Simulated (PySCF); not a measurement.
C₄H₅F. Atoms are numbered in the order given.

```xyz
10

C     -2.1883    -0.8056    -0.2345
C     -1.2732     0.3442     0.0523
C      0.0197     0.2595     0.2531
C      1.3017     0.1648     0.4977
F      2.2413     0.2390    -0.4521
H     -1.6462    -1.7603    -0.2534
H     -2.6882    -0.6658    -1.2068
H     -2.9835    -0.8655     0.5265
H     -1.7349     1.3420     0.0920
H      1.7220     0.0207     1.4986
```

Coordinates come from a PBE0-D3(BJ)/def2-SVP optimisation.

Calculation: PySCF with PBE0/def2-TZVP.

ESP charges are fitted to the potential on shells at 1.4 to 2.0 van der Waals radii. Atomic charges (e):

```
atom  Mulliken  ESP fit  meta-Löwdin    IAO  Löwdin
----  --------  -------  -----------  -----  ------
C1       -0.32    -0.37        -0.34  -0.43   -0.29
C2       -0.12     0.10          ___  -0.13   -0.17
C3       -0.06    -0.24          ___  -0.07   -0.10
C4        0.01     0.04          ___   0.10   -0.30
F5       -0.18    -0.13          ___  -0.28    0.16
H6        0.14     0.14         0.13   0.16    0.13
H7        0.13     0.13         0.13   0.16    0.13
H8        0.13     0.11         0.13   0.16    0.13
H9        0.14     0.09         0.14   0.17    0.16
H10       0.13     0.13         0.13   0.16    0.14
```

**Question.** Complete the blanks. (An estimate is asked for; the answer gives what the named calculation found.)

**Answer.** 
- C2, meta-Löwdin: -0.10
- C3, meta-Löwdin: -0.08
- C4, meta-Löwdin: 0.12
- F5, meta-Löwdin: -0.26

Computed Mayer and Wiberg (Löwdin basis) orders of the bonds:
```csv
bond,Mayer,Wiberg
C1–C2,0.98,1.30
C2–C3,1.95,2.03
C3–C4,1.86,2.08
C4–F5,1.09,1.75
C1–H6,0.97,0.90
C1–H7,0.95,0.89
C1–H8,0.95,0.89
C2–H9,0.93,0.81
C4–H10,0.99,0.86
```
